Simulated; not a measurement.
Born–Oppenheimer molecular dynamics of CH6ClNSi2 (11 atoms, charge 0, multiplicity 1). It starts from a relaxed structure.

Theory: RKS r2SCAN-D4/STO-3G.

* ensemble: NVT, Langevin thermostat
* time step: 0.5 fs
* steps asked: 347
* set temperature: 300 K
* friction: 0.02 /fs
* masses: H 2.014 u
* seed: 796031

First frame:

```xyz
11
Properties=species:S:1:pos:R:3
C -1.724 1.477 0.493
N -1.423 0.210 0.488
Si -0.178 -0.346 -0.702
Si 1.610 -1.212 0.387
Cl 0.434 1.238 -1.988
H -2.482 1.841 1.214
H -1.294 2.258 -0.174
H -0.852 -1.304 -1.560
H 2.550 -1.748 -0.571
H 2.261 -0.194 1.177
H 1.161 -2.277 1.256
```

(1) What does the run give?

(2) What happens to the structure?

(3) How do temperature and energy run in time?

Results:

(1) The run went to its last step.

```yaml
steps_done: 347
time_covered: 173.5 fs
mean_temperature_over_the_second_half: 273 K
spread_of_the_potential_energy_over_the_second_half: 6.7 meV per atom
mean_potential_energy_of_the_second_half_above_the_start: 27.9 meV per atom
```

A run of 0.17 ps of so small a system gives no equilibrium averages. Limits of this set-up: minimal basis.

(2) The same pairs are bonded in the first frame and the last. Pairs count as bonded within 1.25 times the sum of covalent radii (0.12 Å more for H–H). The details hang on the random start.

(3) 
```json
{"time (fs)": "0.0", "T (K)": "273", "potential energy less start (eV)": "0.000"}
{"time (fs)": "14.5", "T (K)": "139", "potential energy less start (eV)": "0.283"}
{"time (fs)": "29.0", "T (K)": "186", "potential energy less start (eV)": "0.225"}
{"time (fs)": "43.5", "T (K)": "212", "potential energy less start (eV)": "0.286"}
{"time (fs)": "58.0", "T (K)": "198", "potential energy less start (eV)": "0.296"}
{"time (fs)": "72.5", "T (K)": "242", "potential energy less start (eV)": "0.227"}
{"time (fs)": "87.0", "T (K)": "202", "potential energy less start (eV)": "0.307"}
{"time (fs)": "101.5", "T (K)": "225", "potential energy less start (eV)": "0.326"}
{"time (fs)": "116.0", "T (K)": "194", "potential energy less start (eV)": "0.261"}
{"time (fs)": "130.5", "T (K)": "197", "potential energy less start (eV)": "0.264"}
{"time (fs)": "145.0", "T (K)": "268", "potential energy less start (eV)": "0.346"}
{"time (fs)": "159.5", "T (K)": "334", "potential energy less start (eV)": "0.375"}
```

The run took 14 min on 1 thread of Intel(R) Xeon(R) Processor @ 2.70GHz, with other jobs on the host, peak memory 0.11 GiB.
